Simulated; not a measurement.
Starting geometry of a relaxation: MgBr2, start shape: bent 120.

```xyz
3

Mg     0.0000     0.0000    -0.8842
Br     2.2973     0.0000     0.4421
Br    -2.2973     0.0000     0.4421
```
Charge 0, spin multiplicity 1.

### Question
Where does a relaxation with PBE-D3(BJ)/def2-TZVP, restricted as run take it?

### Answer
After 7 energy evaluations the energy has fallen by 26.7 kcal/mol and the intended bonds are there, in a shape that is linear. The end point (D∞h): minimum.

Final geometry:
```xyz
3

Mg     0.0000     0.0000    -0.0015
Br     2.3338     0.0000     0.0008
Br    -2.3338     0.0000     0.0008
```

Bonds are judged by distance (1.2 times the sum of covalent radii, 1.32 for bridging hydrogen, 1.5 where pieces are held stiffly; atoms across a flat four-ring of two O, N, S or halogen bridges, and doubly bridged s-block atoms, are not joined).
